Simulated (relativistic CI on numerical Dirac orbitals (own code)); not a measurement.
# Radial parameters of Rn LXII

Calculated at this level of theory: Dirac-Coulomb-Breit CI, orbitals from a KLI potential per configuration, a model potential for QED, unscaled Slater integrals (own radial code, finite nucleus).

Slater integrals F^k, G^k are unscaled and averaged over j, outside the closed core [Ne]; ζ comes from projecting the Hamiltonian with its Breit term on Σ l·s of the shell.

- 3s²3p⁶3d⁷: F^2(3d,3d) = 715570, F^4(3d,3d) = 462080, ζ(3d) = 457280 cm⁻¹; <r>(3d) = 0.1426, <r^2>(3d) = 0.02358 (bohr units).
- 3s²3p⁵3d⁸: ζ(3p) = 3.6087e+06, F^2(3d,3d) = 714750, F^4(3d,3d) = 461530, F^2(3p,3d) = 621690, G^1(3p,3d) = 662810, G^3(3p,3d) = 441440, ζ(3d) = 454380 cm⁻¹; <r>(3p) = 0.1578, <r^2>(3p) = 0.02897, <r>(3d) = 0.1428, <r^2>(3d) = 0.02363 (bohr units).
- 3s²3p⁴3d⁹: F^2(3p,3p) = 614090, ζ(3p) = 3.6075e+06, F^2(3p,3d) = 621310, G^1(3p,3d) = 662840, G^3(3p,3d) = 441330, ζ(3d) = 451500 cm⁻¹; <r>(3p) = 0.1579, <r^2>(3p) = 0.02901, <r>(3d) = 0.1429, <r^2>(3d) = 0.02368 (bohr units).

Q: Give the Racah parameters of the d shell in 3s²3p⁶3d⁷.

A: B = F²/49 − 5F⁴/441 = 9364 cm⁻¹ and C = 35F⁴/441 = 36673 cm⁻¹.

Averages of the first 10 configurations, taken without configuration mixing, which lowers the lowest level and can move excited configurations by several eV; other configurations of the list can lie among them:

```tsv
Configuration	Parity	States	Average energy above the lowest level (eV)
3s²3p⁶3d⁷	even	120	185.0
3s²3p⁵3d⁸	odd	270	932.4
3s²3p⁴3d⁹	even	150	1689.8
3s3p⁶3d⁸	even	90	1681.1
3p⁶3d⁹	even	10	3190.6
3s3p⁵3d⁹	odd	120	2426.4
3s²3p⁶3d⁶4s	even	420	2729.5
3s²3p⁶3d⁶4p	odd	1260	3014.6
3s²3p⁴3d⁸4s	even	1350	4211.4
3s²3p⁶3d⁶4d	even	2100	3301.7
```

Run time: the run behind this needed 1.5 s of wall time on one thread (processor not recorded).
